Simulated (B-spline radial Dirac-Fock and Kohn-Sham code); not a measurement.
# Electron momentum distribution of Lr¹⁰⁺: Compton profiles

System: lawrencium as Lr¹⁰⁺ in the configuration [Rn] 5f7.

Input file task.json (cfg lists n, l and occupation; rrms is the nuclear radius in fm):

```json
{"items": [{
  "Z": 103,
  "q": 10,
  "cfg": [[1, 0, 2], [2, 0, 2], [2, 1, 6], [3, 0, 2], [3, 1, 6], [3, 2, 10], [4, 0, 2], [4, 1, 6], [4, 2, 10], [4, 3, 14], [5, 0, 2], [5, 1, 6], [5, 2, 10], [5, 3, 7], [6, 0, 2], [6, 1, 6]],
  "A": 266,
  "rrms": 5.9465,
  "do": ["scatter"],
  "s": [0.0, 0.05, 0.1, 0.15, 0.2, 0.25, 0.3, 0.35, 0.4, 0.45, 0.5, 0.6, 0.7, 0.8, 0.9, 1.0, 1.1, 1.2, 1.4, 1.6, 1.8, 2.0, 2.5, 3.0, 3.5, 4.0, 5.0, 6.0],
  "pz": [0, 0.1, 0.15, 0.21, 0.31, 0.45, 0.65, 0.94, 1.4, 2.0, 2.9, 4.2, 6.1, 8.8, 13.0, 19.0, 27.0, 39.0, 57.0, 83.0, 120.0],
  "hv_scatter": [2000, 5000, 8047.8, 10000, 20000, 50000, 100000, 500000]
}]}
```

Run with: `python xray_run.py task.json out`

The computed values come from a B-spline atomic structure program: the impulse approximation on Dirac-Fock orbitals of the configuration average with a finite nucleus. pz is in atomic units of momentum; subshell profiles are per electron, for a selection of subshells; open shells are spread over both j values by their weights.

| pz | J total | J 3p3/2 | J 4f5/2 | J 6p3/2 |
| --- | --- | --- | --- | --- |
| 0 | 7.634 | 0.0329 | 0.0384 | 0.279 |
| 0.21 | 7.605 | 0.0329 | 0.0384 | 0.279 |
| 0.31 | 7.569 | 0.0329 | 0.0384 | 0.279 |
| 0.45 | 7.494 | 0.0329 | 0.0384 | 0.276 |
| 0.65 | 7.330 | 0.0329 | 0.0384 | 0.267 |
| 0.94 | 6.976 | 0.0329 | 0.0384 | 0.237 |
| 1.4 | 6.236 | 0.0329 | 0.0384 | 0.157 |
| 2 | 5.340 | 0.0328 | 0.0384 | 0.0609 |
| 2.9 | 4.440 | 0.0328 | 0.0383 | 0.0236 |
| 4.2 | 3.251 | 0.0324 | 0.0381 | 0.0173 |
| 6.1 | 2.132 | 0.0309 | 0.0366 | 0.00343 |
| 8.8 | 1.474 | 0.0266 | 0.0303 | 0.00239 |
| 13 | 0.8264 | 0.0166 | 0.0163 | 0.000421 |
| 19 | 0.4130 | 0.00556 | 0.00473 | 0.000270 |
| 27 | 0.1969 | 0.00161 | 0.000797 | 5.69e-05 |
| 39 | 0.08145 | 0.00138 | 6.63e-05 | 2.19e-05 |
| 57 | 0.02959 | 0.000634 | 2.97e-06 | 1.22e-05 |
| 83 | 0.01070 | 0.000134 | < 1e-6 | 2.64e-06 |
| 120 | 0.003956 | 1.87e-05 | < 1e-6 | < 1e-6 |

J(0) = 7.634. The 6p3/2 subshell gives the largest part, 15 %.

Mean momentum ⟨p⟩ by subshell (a.u.): 1s1/2 142, 2s1/2 50.0, 2p1/2 64.2, 2p3/2 47.3, 3s1/2 24.1, 3p1/2 28.6, 3p3/2 23.6, 3d3/2 28.3, 3d5/2 27.0, 4s1/2 13.0, 4p1/2 14.7, 4p3/2 12.6, 4d3/2 14.3, 4d5/2 13.7, 4f5/2 15.3, 4f7/2 15.0, 5s1/2 6.88, 5p1/2 7.44, 5p3/2 6.49, 5d3/2 6.78, 5d5/2 6.53, 5f5/2 6.19, 5f7/2 6.08, 6s1/2 3.42, 6p1/2 3.60, 6p3/2 3.14.
